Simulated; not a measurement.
Consider the cleavage of the B–Si bond: `B[Si@@H]1C[C@H]1F` + `CSC=N` → `BN=CSC` + `FC1C[SiH2]1`.

Program: an electronic-structure code. Geometries: PBE0-D4/def2-TZVP. ΔE: electronic, gas phase. CCSD(T)/CBS is the MP2 limit (def2-TZVPP, def2-QZVPP) plus CCSD(T) − MP2 in def2-TZVPP, frozen cores. DFT in def2-TZVPP. B3LYP here is the variant with VWN-RPA as its local correlation; programs differ in this. Each species was taken in one conformer, which may not be the lowest.

`B[Si@@H]1C[C@H]1F`:

Cartesian coordinates in Å:
```
B 2.007 0.678 0.088
Si 0.388 -0.016 -0.746
C -1.301 0.416 0.023
C -0.820 -0.913 0.454
F -1.516 -1.993 -0.008
H 3.057 0.766 -0.473
H 1.938 1.007 1.236
H 0.245 -0.504 -2.134
H -1.363 1.204 0.765
H -2.116 0.403 -0.693
H -0.519 -1.049 1.488
```

`CSC=N`:

Cartesian coordinates in Å:
```
C -0.051 0.320 -1.419
S -0.548 1.233 0.041
C -0.124 0.094 1.282
N 0.391 -1.037 1.047
H -0.280 0.954 -2.275
H -0.603 -0.616 -1.483
H 1.016 0.105 -1.383
H -0.362 0.490 2.276
H 0.559 -1.544 1.913
```

`BN=CSC`:

```xyz
11

B     0.047    0.699   -1.876
N    -0.090    1.023   -0.566
C    -0.211    1.278    0.642
S    -0.158    0.125    1.956
C     0.103   -1.400    1.053
H    -0.930    0.427   -2.516
H     1.142    0.696   -2.365
H    -0.369    2.297    1.007
H    -0.725   -1.589    0.371
H     0.154   -2.195    1.797
H     1.039   -1.360    0.496
```

`FC1C[SiH2]1`:

Z-matrix (Å, degrees):
```
C
C 1 1.522
Si 1 1.863 2 65.8
F 1 1.372 2 116.1 3 116.1
H 1 1.088 2 115.4 3 -112.1
H 2 1.085 1 117.8 3 118.2
H 2 1.087 1 113.5 3 -106.4
H 3 1.478 1 119.3 2 -107.2
H 3 1.476 1 119.0 2 100.8
```

| level | ΔE (kcal/mol) | difference from CCSD(T)/CBS |
| --- | --- | --- |
| PBE0-D4 | -27.8 | -0.3 |
| B3LYP-D4 | -29.9 | -2.4 |
| B2PLYP | -29.4 | -1.9 |
| r2SCAN | -27.8 | -0.3 |
| PBE0 | -27.8 | -0.3 |
| B3LYP | -29.8 | -2.3 |
| HF/def2-TZVPP | -29.3 | -1.8 |
| MP2/def2-TZVPP | -29.1 | -1.6 |
| SCS-MP2/def2-TZVPP | -28.9 | -1.4 |
| CCSD/def2-TZVPP | -27.7 | -0.2 |
| CCSD(T)/def2-TZVPP | -27.3 | 0.2 |
| MP2/def2-QZVPP | -29.2 | -1.7 |
| SCS-MP2/def2-QZVPP | -29.1 | -1.6 |
| HF/CBS(def2) | -29.5 | -2.0 |
| MP2/CBS(def2) | -29.3 | -1.8 |
| CCSD/CBS(def2) | -27.9 | -0.4 |
| CCSD(T)/CBS | -27.5 | 0 |

Largest T1 diagnostic among the species: 0.017.

CCSD(T)/CBS has its own doubt, a few kJ/mol and more with outer-core shells, so smaller differences from it don't rank the levels.

Wall times of runs on species here (9 to 11 atoms): PBE0-D4/def2-TZVPP single point (4 runs), 2.5 to 3.1 s each on 2 to 4 threads; B3LYP-D4/def2-TZVPP single point (4 runs), 3.6 to 4.5 s each on 2 to 4 threads; MP2/def2-QZVPP single point (4 runs), 20 to 23 s each on 2 to 4 threads; PBE0-D4/def2-TZVP relaxation (4 runs), 23 to 36 s each on 2 to 4 threads; CCSD(T)/def2-TZVPP single point (4 runs), 66 s to 2.3 min each on 2 to 4 threads; PBE0-D4/def2-TZVP vibrational analysis (2 runs), 1.7 to 2 min each on 2 threads. They ran on Arm Neoverse V1 or Arm Neoverse V2. The hosts were shared with other jobs. The program was a development build.
